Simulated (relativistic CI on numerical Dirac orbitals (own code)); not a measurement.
## Es⁶⁴⁺: computed level list

Method of calculation: Dirac-Coulomb-Breit CI, KLI orbitals optimised for each configuration, model QED (radiative potential, 1s self-energy scaled to tabulated hydrogen-like ionisation energies), unscaled Slater integrals (own radial code, finite nucleus).

CI space (outside the closed core [Ar] 3d10): 4s2.4p5, 4s2.4p4.4d, 4s.4p6, 4s2.4p4.4f, 4s.4p5.4d, 4s.4p5.4f, 4s2.4p3.4d.4f, 4s.4p4.4d2, 4p6.4d, 4p6.4f, 4s.4p4.4f2, 4p5.4d2, 4p4.4d3, 4p4.4d2.4f. Double excitations out of closed p, d and f shells are left out; levels of such configurations are missing from the list, as are those of other unlisted configurations, and high levels can miss mixing partners.

The lowest level is 4s2.4p5 2P°_3/2, with 100 % of that term; Hund's rules for 4s2.4p5 give 2P° with J = 3/2, in agreement.

| No. | Configuration | Term | J | E (eV) | % | Lifetime (s) |
| --- | --- | --- | --- | --- | --- | --- |
| 1 | 4s2.4p5 | 2P° | 3/2 | 0.000 | 100 |  |
| 2 | 4p4(3P).4d | 4D | 3/2 | 239.370 | 34 | 1.08e-10 |
| 3 | 4p4(3P).4d | 4D | 5/2 | 244.674 | 35 | 4.51e-11 |
| 4 | 4p4(3P).4d | 4P | 1/2 | 245.055 | 52 | 1.07e-11 |
| 5 | 4p4(3P).4d | 2F | 7/2 | 246.798 | 37 | 7.37e-03 |
| 6 | 4p4(1S).4d | 2D | 3/2 | 261.062 | 66 | 8.24e-11 |
| 7 | 4p4(1D).4d | 2F | 7/2 | 330.531 | 49 | 2.61e-07 |
| 8 | 4p4(3P).4d | 4F | 9/2 | 332.271 | 67 | 2.79e-07 |
| 9 | 4p4(3P).4d | 2P | 1/2 | 338.794 | 61 | 2.06e-12 |
| 10 | 4p4(1S).4d | 2D | 5/2 | 352.470 | 55 | 1.03e-10 |
| 11 | 4p4(3P).4d | 2P | 3/2 | 361.554 | 43 | 5.15e-13 |
| 12 | 4p4(3P).4d | 2D | 5/2 | 367.162 | 61 | 3.74e-13 |
| 13 | 4s2.4p5 | 2P° | 1/2 | 456.486 | 99 | 7.80e-10 |
| 14 | 4p4(1D).4f | 2F° | 5/2 | 623.876 | 43 | 1.06e-12 |
| 15 | 4p4(3P).4f | 4D° | 3/2 | 626.963 | 38 | 1.04e-12 |
| 16 | 4p4(3P).4f | 4F° | 7/2 | 629.318 | 36 | 9.66e-13 |
| 17 | 4p4(3P).4f | 4D° | 1/2 | 630.461 | 66 | 1.04e-12 |
| 18 | 4p4(3P).4f | 2G° | 9/2 | 631.331 | 37 | 8.61e-13 |
| 19 | 4s.4p6 | 2S | 1/2 | 636.306 | 87 | 1.57e-13 |
| 20 | 4p4(1S).4f | 2F° | 5/2 | 645.421 | 59 | 9.21e-13 |
| 21 | 4p4(1D).4f | 2G° | 9/2 | 654.564 | 49 | 1.47e-12 |
| 22 | 4p4(3P).4f | 4G° | 11/2 | 656.155 | 67 | 1.36e-12 |
| 23 | 4p4(3P).4f | 2D° | 3/2 | 661.036 | 50 | 1.68e-12 |
| 24 | 4p4(3P).4f | 2F° | 7/2 | 664.905 | 62 | 1.69e-12 |
| 25 | 4p4(3P).4f | 2D° | 5/2 | 668.656 | 48 | 1.66e-12 |
| 26 | 4p4(1S).4f | 2F° | 7/2 | 675.165 | 61 | 1.44e-12 |
| 27 | 4p4(3P).4d | 4D | 1/2 | 688.125 | 80 | 5.69e-12 |
| 28 | 4p4(3P).4d | 4F | 3/2 | 695.879 | 35 | 3.60e-11 |
| 29 | 4p4(3P).4d | 4F | 5/2 | 700.835 | 49 | 3.67e-12 |
| 30 | 4p4(1D).4d | 2G | 7/2 | 702.393 | 59 | 1.55e-09 |
| 31 | 4p4(3P).4d | 2D | 5/2 | 727.643 | 45 | 7.12e-14 |
| 32 | 4p4(1D).4d | 2P | 3/2 | 729.246 | 39 | 7.08e-14 |
| 33 | 4p4(1D).4d | 2P | 1/2 | 731.250 | 33 | 4.49e-14 |
| 34 | 4p4(3P).4d | 4D | 7/2 | 782.323 | 46 | 9.47e-10 |
| 35 | 4p4(3P).4d | 2P | 3/2 | 788.011 | 50 | 6.21e-11 |
| 36 | 4p4(3P).4d | 2F | 5/2 | 791.352 | 46 | 7.63e-10 |
| 37 | 4p4(1D).4d | 2G | 9/2 | 791.858 | 67 | 1.01e-09 |
| 38 | 4p4(1D).4d | 2D | 5/2 | 795.404 | 52 | 1.02e-10 |
| 39 | 4p4(1D).4d | 2F | 7/2 | 801.621 | 73 | 1.10e-09 |
| 40 | 4p4(3P).4d | 2D | 3/2 | 826.073 | 63 | 3.23e-13 |
| 41 | 4p4(3P).4d | 2P | 1/2 | 831.729 | 62 | 2.45e-13 |
| 42 | 4p3(2P°).4d<3F°>.4f | 4I | 9/2 | 862.251 | 29 |  |
| 43 | 4p3(2P°).4d<3D°>.4f | 4H | 7/2 | 864.872 | 33 |  |
| 44 | 4p3(2P°).4d<3P°>.4f | 4G | 5/2 | 872.087 | 50 |  |
| 45 | 4p3(2P°).4d<3D°>.4f | 4D | 1/2 | 872.328 | 43 |  |
| 46 | 4s2.4p3.4d.4f | 2D | 3/2 | 872.571 | 25 |  |
| 47 | 4s2.4p3.4d.4f | 2F | 5/2 | 873.051 | 23 |  |
| 48 | 4p3(2P°).4d<1F°>.4f | 2I | 11/2 | 873.165 | 25 |  |
| 49 | 4s.4p5.4d | 4P° | 1/2 | 875.680 | 89 | 1.64e-13 |
| 50 | 4p3(2P°).4d<1F°>.4f | 2G | 7/2 | 876.784 | 23 |  |
| 51 | 4p3(2P°).4d<3D°>.4f | 4G | 7/2 | 883.221 | 24 |  |
| 52 | 4p3(2P°).4d<3F°>.4f | 4G | 5/2 | 883.336 | 30 |  |
| 53 | 4s.4p5.4d | 4P° | 3/2 | 884.278 | 51 | 1.56e-13 |
| 54 | 4p3(2P°).4d<3D°>.4f | 4F | 3/2 | 885.851 | 42 |  |
| 55 | 4p3(2P°).4d<1F°>.4f | 2H | 9/2 | 887.669 | 23 |  |
| 56 | 4s.4p5.4d | 4D° | 5/2 | 889.580 | 42 | 1.43e-13 |
| 57 | 4s.4p5.4d | 4F° | 7/2 | 890.758 | 46 | 1.52e-13 |
| 58 | 4p3(2P°).4d<1F°>.4f | 2D | 3/2 | 893.057 | 23 |  |
| 59 | 4s2.4p3.4d.4f | 2D | 5/2 | 896.099 | 21 |  |
| 60 | 4p3(2P°).4d<3F°>.4f | 4P | 1/2 | 898.287 | 35 |  |
| 61 | 4p3(2P°).4d<1D°>.4f | 2H | 11/2 | 901.789 | 25 |  |
| 62 | 4p3(2P°).4d<1D°>.4f | 2G | 9/2 | 904.060 | 23 |  |
| 63 | 4p3(2P°).4d<3D°>.4f | 2G | 7/2 | 904.616 | 22 |  |
| 64 | 4s2.4p3.4d.4f | 2D | 5/2 | 908.460 | 20 |  |
| 65 | 4p3(2P°).4d<1D°>.4f | 2P | 3/2 | 908.855 | 22 |  |
| 66 | 4p3(2P°).4d<1F°>.4f | 2G | 9/2 | 909.827 | 25 |  |
| 67 | 4p3(2P°).4d<3F°>.4f | 4I | 13/2 | 911.140 | 27 |  |
| 68 | 4s.4p5.4d | 2P° | 1/2 | 911.576 | 69 | 6.26e-14 |
| 69 | 4p3(2P°).4d<3P°>.4f | 4G | 9/2 | 911.752 | 21 |  |
| 70 | 4s2.4p3.4d.4f | 2F | 7/2 | 912.761 | 23 |  |

Energies count from the lowest computed level; ° marks odd parity; lifetimes are radiative, by E1, M1, E2, M2, E3 decay to levels of this space only; some are left blank where a channel outside the calculation adds to the decay or the decay crosses a small, uncertain gap. Percentages are summed over parent terms; the parents shown are those of the largest component, closed shells are left out there, and <> holds an intermediate term.

The mean weight of the leading LS term, summed over parents, in these 70 levels is 46 %, and that of the leading jj configuration (from the same eigenvectors) 97 %, so jj coupling describes them better and the LS labels are nominal.

At this charge energies of transitions that change n are usually good to better than 1 %, and those within a shell (Δn = 0) to a few per cent.

LS names give the leading component of a level, which can be under half, so a name can repeat, a term be missing and a line seem to break the LS rules.

Run time: the run behind this took 1.8 s on one thread of Arm Neoverse V2. The host was shared with other jobs, which can slow a run.
